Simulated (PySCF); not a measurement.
Mean polarisability (bohr³) of eight silicon and germanium compounds: PBE beside HF, computed with PySCF for isolated molecules in the bases named; differences from unrounded values. The eight are the first of their class met in an unordered collection, after screening for sound electronic states; none was chosen by its value. Each molecule has one DFT geometry for both levels.

```csv
molecule,basis,HF,PBE,difference
"ClGeH5SSi, SMILES Cl[SiH2][S][GeH3]",def2-TZVP,81.3,90.0,8.7
"C₂H₅FOSi₂, SMILES O=C1C[SiH2][Si@@H]1F",def2-TZVP,71.5,81.9,10.3
"C3H5NOSi, SMILES C1[Si@H](C=CN=1)O",def2-TZVP,60.8,66.6,5.9
"CH6ClFOSi2, SMILES C[SiH2][Si@](O)(F)Cl",def2-TZVP,71.4,81.7,10.4
"Si(CCH)2(F)(H) (C4H3FSi), SMILES C#C[SiH](F)C#C",def2-TZVP,60.2,___,___
"C₂H₄ClFSi₂, SMILES F[SiH2]C#C[SiH2]Cl",def2-TZVP,77.5,___,___
"ethenyl silylformate (C₃H₆O₂Si), SMILES C=COC([SiH3])=O",def2-TZVP,64.4,___,___
"C₂H₅ClOSi, SMILES C=C[Si@H](O)Cl",def2-TZVP,60.2,65.8,5.6
```

Question: What belongs in the gaps? (The exact figures need the calculation; the answer reports its results.)

Answer: 
- Si(CCH)2(F)(H) (C4H3FSi), SMILES C#C[SiH](F)C#C, PBE: 66.0
- Si(CCH)2(F)(H) (C4H3FSi), SMILES C#C[SiH](F)C#C, difference: 5.8
- ethenyl silylformate (C₃H₆O₂Si), SMILES C=COC([SiH3])=O, PBE: 74.4
- ethenyl silylformate (C₃H₆O₂Si), SMILES C=COC([SiH3])=O, difference: 10.0
- C₂H₄ClFSi₂, SMILES F[SiH2]C#C[SiH2]Cl, PBE: 88.2
- C₂H₄ClFSi₂, SMILES F[SiH2]C#C[SiH2]Cl, difference: 10.7

PBE lies below HF in 0 and above it in 8 of the eight; the mean signed difference is 8.4 and the largest 10.7 bohr³.
